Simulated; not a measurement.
Reactions of methacrylic acid (`C=C(C)C(=O)O`).

Gas-phase electronic energies from the program, PBE0-D4/def2-TZVP geometries. CCSD(T)/CBS is the MP2 limit (def2-TZVPP, def2-QZVPP) plus CCSD(T) − MP2 in def2-TZVPP, frozen cores. This one scheme is used for every species, atoms too. No spin–orbit coupling; open shells (•) take unrestricted orbitals. Spin–orbit coupling would lower the free atoms: a little for C, O. def2 core potentials past Kr. For I outer-core shells are correlated without core-valence functions, so the limit isn't a true one: a few kJ/mol of doubt a bond, and 10 to 20 or more in all where bonds break to atoms. Each species was taken in one conformer, which may not be the lowest.

**Question.** Order these by ΔE at CCSD(T)/CBS, lowest first. (Best estimate.)
A. `C=C(C)C(=O)O` + `CC` → `C=C(CC)C(=O)O` + CH₄
B. `C=C(C)C(=O)O` → `COC1C=CO1`
C. `C=C(C)C(=O)O` → 4 C• + 6 H• + 2 O•
D. `C=C(C)C(=O)O` + `CO[SiH](N)Cl` → `CN[SiH](Cl)OC` + `C=CC(=O)O`
E. `C=C(C)C(=O)O` + HI → `C=C(C)I` + `O=CO`
F. `C=C(C)C(=O)O` + NH₃ → `C=C(C)C(N)=O` + H₂O
G. `C=C(C)C(=O)O` + `C[SiH3]` → `O=C(O)C[SiH3]` + `C=CC`

**Answer.** A (-2.7 kcal/mol), F (-0.3 kcal/mol), G (+4.2 kcal/mol), E (+7.8 kcal/mol), D (+12.1 kcal/mol), B (+57.7 kcal/mol), C (+1246.1 kcal/mol).

Largest T1 diagnostic: 0.016, for `O=CO`.

Wall-clock times of runs on species here: PBE0-D4/def2-TZVP vibrational analysis (13 runs), 0.8 s to 3.6 min each. They ran on 2 to 4 threads of various AMD EPYC, Arm Neoverse and Intel Xeon processors (where recorded), plus one NVIDIA H100 GPU for one of the runs. Some shared hosts and GPUs; development build.
